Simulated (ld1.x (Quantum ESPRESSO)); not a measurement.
## How hard is this Bk (Z = 97) TM potential?

Bk, norm-conserving Troullier–Martins (Kleinman–Bylander form), made with ld1.x (Quantum ESPRESSO) 7.5 (LDA (PZ), scalar-relativistic). Core [Xe] 4f14 5d10, reference 5f9 6s2 6p6 6d0 7s0 7p0 (charge +2). Waves: 6s (bound): rc 1.60 bohr; 6d (bound, empty): rc 4.00 bohr; 5f (bound): rc 1.45 bohr; 6p (bound): rc 2.40 bohr. Local part: the p channel. Core correction: Bessel-smoothed model core, default radius (core density twice the valence density).

The pseudo-atom Hamiltonian at the reference potential is diagonalised in spherical Bessel functions j_l(qr) that vanish at 20 bohr, with q² up to the cutoff. All-electron valence levels (Ry): 6s -5.0693, 7s -1.1259, 6d -0.9827, 5f -1.3126, 6p -2.8010, 7p -0.7182.

Question: How do the lowest levels (Ry) of each channel move with the cutoff, and are there ghosts?

Answer:

| cutoff (Ry) | s #1 | s #2 | d #1 | f #1 | p #1 | p #2 | Σ f·Δε (mRy) |
| --- | --- | --- | --- | --- | --- | --- | --- |
| 8 | -4.7293 | -1.2806 | -0.9739 | -0.3085 | -2.7705 | -0.7185 | 9900.2 |
| 21 | -5.0159 | -1.3121 | -0.9827 | -0.3203 | -2.7999 | -0.7353 | 9044.1 |
| 45 | -5.0530 | -1.3123 | -0.9827 | -0.3908 | -2.8010 | -0.7357 | 8329.0 |
| 70 | -5.0676 | -1.3125 | -0.9827 | -0.9884 | -2.8010 | -0.7357 | 2921.3 |
| 120 | -5.0693 | -1.3125 | -0.9827 | -1.3101 | -2.8010 | -0.7357 | 22.3 |
| 230 | -5.0694 | -1.3125 | -0.9827 | -1.3126 | -2.8010 | -0.7357 | 0.2 |
| 400 | -5.0694 | -1.3125 | -0.9827 | -1.3126 | -2.8010 | -0.7357 | 0.0 |

Result: no extra level below or beside the all-electron valence levels (s, d, f, p tested); 10 mRy is reached at 140 Ry and 1 mRy at 180 Ry.

1 of 9 tests not solved or not reliable.

Cost: the calculation behind this needed 4 s on one thread (processor not recorded).
